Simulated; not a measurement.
The numbers below are computed, except where a source is named.
Problem. Coulomb parameter of the 4f shell of the praseodymium ion Pr+ in the model configuration [Xe] 4f1.5 6s1 6p1.5, as a second difference U = [E(n + 1) + E(n - 1) - 2 E(n)] / (1)^2 with all orbitals relaxed. "Bare": the charge of the atom changes with n. "Screened": the 6p shell takes up the change at fixed total charge, which measures U(4f,4f) + U(6p,6p) - 2 U(4f,6p). Level of theory: scalar-relativistic Kohn-Sham, SCAN, spin-unpolarised, spherical densities, finite nucleus; meta-GGA in the generalised Kohn-Sham scheme; Fermi nuclear charge, rms radius 4.8919 fm (a radial shooting solver on a logarithmic mesh with Libxc functionals). Estimate both.

Solution. U(bare) = 15.989 eV, U(screened by 6p) = 8.818 eV, against the Slater integral F0(4f,4f) = 25.663 eV with frozen orbitals.

Cost: 5 timed runs behind this needed 0.21 to 0.27 s of wall time each (median 0.23 s), on one thread (processor not recorded).
